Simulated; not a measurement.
Neutral tungsten, configuration [Xe] 4f14 5d4.5 6s1.5 (fractional occupations, a model configuration).

All-electron calculation, Dirac Kohn-Sham, exchange-only LDA, spin-unpolarised, spherical densities, finite nucleus; open shells are shared between the two j in proportion to 2j + 1; Fermi nuclear charge, rms radius 5.3658 fm. Program: a radial shooting solver on a logarithmic mesh with Libxc functionals.

Energy parts (Ry):
total: -32292.4454
kinetic: 36368.1735
electron-nucleus: -80693.8359
Hartree: 12648.8660
exchange: -615.6491

Orbitals (lengths in bohr, moments of r in powers of bohr; r(max) is where P^2 peaks; r(90%) holds 90 % of the orbital's charge):
| orbital | occ. | eigenvalue (Ry) | r(max) | r(90%) | small-component weight |
|---|---|---|---|---|---|
| 1s1/2 | 2 | -5094.180 | 0.01147 | 0.0334 | 7.78e-02 |
| 2s1/2 | 2 | -878.6205 | 0.06593 | 0.120 | 1.76e-02 |
| 2p1/2 | 2 | -840.6767 | 0.04897 | 0.106 | 1.77e-02 |
| 2p3/2 | 4 | -741.3704 | 0.05581 | 0.116 | 1.60e-02 |
| 3s1/2 | 2 | -202.1590 | 0.1857 | 0.295 | 5.80e-03 |
| 3p1/2 | 2 | -185.1717 | 0.1738 | 0.287 | 5.75e-03 |
| 3p3/2 | 4 | -163.7059 | 0.1879 | 0.307 | 5.25e-03 |
| 3d3/2 | 4 | -134.9157 | 0.1470 | 0.280 | 5.14e-03 |
| 3d5/2 | 6 | -130.2432 | 0.1509 | 0.286 | 5.00e-03 |
| 4s1/2 | 2 | -41.50780 | 0.4213 | 0.647 | 1.92e-03 |
| 4p1/2 | 2 | -34.45687 | 0.4208 | 0.662 | 1.83e-03 |
| 4p3/2 | 4 | -29.46487 | 0.4506 | 0.710 | 1.63e-03 |
| 4d3/2 | 4 | -17.84191 | 0.4471 | 0.758 | 1.44e-03 |
| 4d5/2 | 6 | -16.92208 | 0.4566 | 0.775 | 1.39e-03 |
| 5s1/2 | 2 | -5.64729 | 0.9631 | 1.54 | 4.28e-04 |
| 5p1/2 | 2 | -3.55437 | 1.033 | 1.72 | 3.51e-04 |
| 5p3/2 | 4 | -2.82960 | 1.118 | 1.89 | 2.98e-04 |
| 4f5/2 | 6 | -2.36741 | 0.4255 | 1.00 | 9.81e-04 |
| 4f7/2 | 8 | -2.20293 | 0.4305 | 1.02 | 9.59e-04 |
| 6s1/2 | 1.5 | -0.34500 | 2.690 | 4.90 | 4.51e-05 |
| 5d3/2 | 1.8 | -0.25183 | 1.486 | 3.42 | 1.21e-04 |
| 5d5/2 | 2.7 | -0.20133 | 1.540 | 3.65 | 1.09e-04 |
| 6p1/2 | 0 | -0.07193 | 3.647 | 7.69 | 1.92e-05 |
| 6p3/2 | 0 | -0.04345 | 4.153 | 9.05 | 1.41e-05 |

The highest occupied level is 5d5/2 at -2.739 eV. Summed over all electrons, <r^2> = 70.47 bohr^2, which gives a Langevin (diamagnetic) susceptibility term of -55.8 x 10^-6 cm^3/mol. The density falls to 0.001 e/bohr^3 at r = 4.81 bohr.

The calculation behind this needed 0.18 s of wall time on one thread (processor not recorded).
